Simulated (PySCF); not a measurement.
**What settings do to a single point of Pt(H2S)2**

The sound run of Pt(H2S)2 (singlet) uses PySCF 2.14.0, RKS BP86, Pt def2-SVP with ECP60, S def2-SVP, H def2-SVP; non-relativistic Hamiltonian with scalar-relativistic core potentials where named; density fitting; no spin-orbit coupling, grid (50, 194), threshold 1e-8 Eh and 55 cycles, at the relaxed geometry:

```xyz
7

Pt   -0.1292    0.0000    0.0000
S    -0.2738    0.0170    2.2498
H     1.0231   -0.0181    2.7200
H    -0.3890    1.3440    2.6058
S    -0.2738   -0.0170   -2.2498
H     1.0231    0.0181   -2.7200
H    -0.3890   -1.3440   -2.6058
```

There Pt1 has a Mulliken charge of -0.51 e and the dipole about the centre of mass is 1.19 D. Each run below changes one thing and starts from free metal ions and neutral atoms unless it says otherwise; with 55 cycles, smearing, a level shift and second-order steps follow where DIIS fails, and their cycles count. Energy shifts count from the sound run.

```tsv
change	outcome	cycles	energy shift (eV)	largest force component (eV/Å)	charge on Pt1 (e)	dipole about the centre of mass (D)
charge changed by +1, spin kept, limit 90 cycles	refused	–	–	–	–	–
threshold 1e-06	converged	9	0.0000	0.00	-0.51	1.19
H6 put 1.1 Å from Pt1, limit 82 cycles	converged	10	6.60	27.92	-0.10	3.77
start from a density of up to 30 smeared cycles (not counted)	converged	8	0.0000	0.00	-0.51	1.19
```

**Question.** How does the run with this change end: grid (99, 590)?

**Answer.** outcome converged, cycles 10, energy shift (eV) 0.0020, largest force component (eV/Å) 0.01, charge on Pt1 (e) -0.51, dipole about the centre of mass (D) 1.19.

Unsound on purpose, so not properties of the compound: H6 put 1.1 Å from Pt1, limit 82 cycles.

Forces carry noise of the integration grid, about 0.01 to 0.03 eV/Å.

Timing: 6 of the runs behind this (PySCF; inputs of 7 atoms) took 2.3 to 38 s of wall time each (median 4.7 s), on 2 threads of Arm Neoverse V2. The hosts were shared with other jobs.
